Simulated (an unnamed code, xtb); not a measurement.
One start relaxed at several levels (xtb for GFN2-xTB, else the unnamed code in def2-TZVP; the unnamed code runs restricted): Al2Cl4, start arrangement: direct bond, ends staggered.

```xyz
6

Al    -0.3739    -0.7926    -0.8343
Al     0.3739     0.7926     0.8343
Cl    -0.8204    -0.1023    -2.9072
Cl    -0.6166    -2.9437    -0.2990
Cl    -1.1154     1.8557     2.1089
Cl     2.5523     1.1903     1.0973
```
Charge 0, spin multiplicity 1.

Bonds are judged by distance (1.2 times the sum of covalent radii, 1.32 for bridging hydrogen, 1.5 where pieces are held stiffly; atoms across a flat four-ring of two O, N, S or halogen bridges, and doubly bridged s-block atoms, are not joined).

```csv
level,first stationary point,lowering from it (kcal/mol),final structure,point group,Al–Al bonds (Å),Al–Cl bonds (Å),lowest mode (cm⁻¹),"rough cost (core-s, shared machine)"
GFN2-xTB,not proven a minimum (small imaginary modes left: 10i cm⁻¹),0.0,"network as at the start; three-dimensional, 5 bonds (2 Al with 3 neighbours, 4 Cl with 1 neighbour) [Cl][Al]([Cl])[Al]([Cl])[Cl]",D2d,2.524,2.036,10i,-
PBE0-D3(BJ),very flat minimum (lowest mode 11 cm⁻¹; its symmetry is not resolved),0.0,"network as at the start; three-dimensional, 5 bonds (2 Al with 3 neighbours, 4 Cl with 1 neighbour) [Cl][Al]([Cl])[Al]([Cl])[Cl]",D2d,[?],[?],11,300
```

### Question
Estimate the withheld PBE0-D3(BJ) entries.

### Answer

- PBE0-D3(BJ), Al–Al bonds (Å): 2.541
- PBE0-D3(BJ), Al–Cl bonds (Å): 2.090

GFN2-xTB: Another start of this set ends 0.33 kcal/mol lower at this level (planar, 5 bonds (2 Al with 3 neighbours, 4 Cl with 1 neighbour); that end against this one: another conformation, Cl–Al–Al–Cl torsions 0/180° against 90°; D2h).
